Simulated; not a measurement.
## Isomers

Structures of CH3OSSi (charge +1), singlet, relaxed at PBE0-D4/def2-TZVP (vibrations not checked; lower isomers may exist, and structures with a doubtful reference or unclear bonds are left out). Basis: def2-TZVPP; cores frozen in the correlated methods. B3LYP uses VWN-RPA correlation.

(1) Rank them by CCSD(T) energy, lowest first, and give each one's height above the lowest. Links in brackets join atoms within 1.22 times the sum of their covalent radii (1.1 for two metals). (An estimate is asked for; the value comes from the calculation.)
A.
CH₃OSSi ([CH]1[O][SH][SiH]1), total charge +1
```
7
angstrom
Si -1.1908 0.0145 0.6349
C 0.3329 0.9377 0.1933
O 1.2357 0.0633 -0.2475
S 0.2927 -1.2228 -0.7600
H -2.2537 0.4520 -0.3150
H 0.7701 1.9104 0.4163
H 0.8132 -2.1551 0.0780
```
B.
CH₃OSSi ([CH2]1[O][SH][Si]1), total charge +1
```
7
angstrom
Si -1.3763 0.0587 0.1562
C 0.3054 0.9667 0.4001
O 1.2794 0.1290 -0.2721
S 0.4426 -1.1575 -0.7856
H 0.5594 1.0193 1.4706
H 0.3741 1.9873 0.0075
H 0.5068 -1.9830 0.3014
```
C.
CH₃OSSi ([OH][SiH2][C][S]), total charge +1
```
7
angstrom
O -1.0951 0.6056 -0.9343
Si 0.2864 0.5458 -0.1189
C 0.4055 -1.2904 0.5194
S 0.4881 -2.7051 0.9684
H -1.9180 0.9540 -0.5823
H 0.3723 1.2923 1.1509
H 1.4607 0.5979 -1.0031
```
D.
CH₃OSSi ([OH][SiH][C][SH]), total charge +1
```
7
angstrom
O -1.2780 0.4810 -1.6541
Si 0.0698 0.3639 -0.8337
C 0.1802 0.4928 0.8741
S 0.3070 0.1888 2.4051
H -2.1738 0.5698 -1.3153
H 0.4901 1.4327 2.9549
H 1.2852 0.2529 -1.6366
```

(2) Do PBE-D4, r2SCAN-D4, PBE0-D4, B3LYP-D4, wB97M-V, HF, MP2 give the same order? (Judge from chemistry; the calculation decides.)

The T1 diagnostic stays at or below 0.030. The T1 diagnostic is large here, which may signal multireference character or strong orbital relaxation, so CCSD(T) is less sure. The restricted Hartree–Fock reference is unstable towards an unrestricted one at one or more of these structures.

For scale, one of the runs: CCSD(T)/def2-TZVPP, 188 basis functions, launched by `dft run in.yaml --threads 2 --pin off --events-out ev --progress --plain --max-ram 4352MiB`. The run took 41 s on 2 CPU threads of an AMD EPYC 7R13 (shared host), with 1.9 GiB of host memory at its peak.

Results:

(1) Computed: C (0.0 kJ/mol), D (138.9 kJ/mol), B (270.9 kJ/mol), A (334.9 kJ/mol). Heights count from the lowest.

(2) The calculation gives: All do.
